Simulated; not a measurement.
Two isomers of C2H5BBrCl: A = `CCB(Cl)Br`, B = `BCC(Cl)Br`.

Calculated with an electronic-structure code (gas phase, PBE0-D4/def2-TZVP geometries, no zero-point term in ΔE). CCSD(T)/CBS is the MP2 limit (def2-TZVPP, def2-QZVPP) plus CCSD(T) − MP2 in def2-TZVPP, frozen cores. Functionals use def2-TZVPP. B3LYP here is the variant with VWN-RPA as its local correlation; programs differ in this. For Br outer-core shells are correlated without core-valence functions, which leaves a few kJ/mol of doubt a bond. Scalar relativity is left out up to krypton. Each species was taken in one conformer, which may not be the lowest.

(1) Which is lower in electronic energy at CCSD(T)/CBS, and by how much? (Best estimate.)

(2) Give E(B) − E(A) in kJ/mol with MP2/def2-TZVPP, PBE-D4, CCSD/def2-TZVPP, B2PLYP, HF/def2-TZVPP, B3LYP, PBE0-D4. (An estimate is asked.)

Largest T1 diagnostic: 0.010.

Answers

(1) The calculation gave: A, by 298.9 kJ/mol.

(2) Computed: MP2/def2-TZVPP 305.6, PBE-D4 298.8, CCSD/def2-TZVPP 300.4, B2PLYP 299.2, HF/def2-TZVPP 297.6, B3LYP 296.0, PBE0-D4 304.0. None reverses the order clearly.

From PBE to PBE0 (25 % exact exchange), in def2-TZVPP and without D4, E(B) − E(A) moves by +5.0 kJ/mol.

Wall-clock times of runs on species here (10 atoms): PBE-D4/def2-TZVPP single point (2 runs), 2.9 to 3.2 s each; CCSD(T)/def2-TZVPP single point (2 runs), 3.6 to 4 min each. They ran on 4 threads of Arm Neoverse V1 (where recorded). Some hosts were shared, so the times are rough. The program was a development build.
